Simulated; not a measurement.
Which isomer of C2H10Si3 gives these data?

These gas-phase data were calculated for one isomer of C2H10Si3 at BLYP-D3(BJ)/def2-SVP (harmonic, unscaled wavenumbers; equilibrium rotational constants with average atomic masses):

```
rotational constants            : 3.029, 1.894, 1.31 GHz
all wavenumbers above 1500 cm⁻¹ : 3051, 3042, 3038, 2969, 2957, 2141, 2138, 2131, 2123, 2115
```

Candidates:

(1) `C1[SiH2]C[SiH2][SiH2]1`, a singlet
(2) `C1C[SiH2][SiH2][SiH2]1`, a singlet
(3) `C[SiH]1[SiH2]C[SiH2]1`, a singlet

Task: Which candidate do the data belong to?

Result: Candidate (3). 5 modes lie between 2000 and 2380 cm⁻¹, one for each Si–H bond, while (1) has 6, (2) has 6.

The same quantities for all candidates:

|  | rotational constants (GHz) | wavenumbers above 1500 cm⁻¹ | E above the lowest, BLYP-D3(BJ)/def2-SVP (kcal/mol) |
| --- | --- | --- | --- |
| (1) | 2.77, 2.334, 1.388 | 3029, 3029, 2966, 2964, 2154, 2148, 2146, 2144, 2140, 2136 | 0.0 |
| (2) | 2.761, 2.266, 1.354 | 2994, 2988, 2945, 2944, 2157, 2152, 2147, 2140, 2133, 2133 | 9.7 |
| (3) | 3.029, 1.894, 1.31 | 3051, 3042, 3038, 2969, 2957, 2141, 2138, 2131, 2123, 2115 | 11.4 |

Each candidate is one conformer. Programs: an electronic-structure code.

Time and hardware: 6 timed runs behind this (inputs of 15 atoms) took 24 s to 4.5 min of wall time each (median 2.7 min), on 2 threads of Arm Neoverse N1. Launch command: `dft run input.yaml --threads 2 --pin off --max-ram 4350MiB --events-out events.jsonl --progress --plain --runs-dir runs`. The hosts were shared with other jobs. The program was a development build.
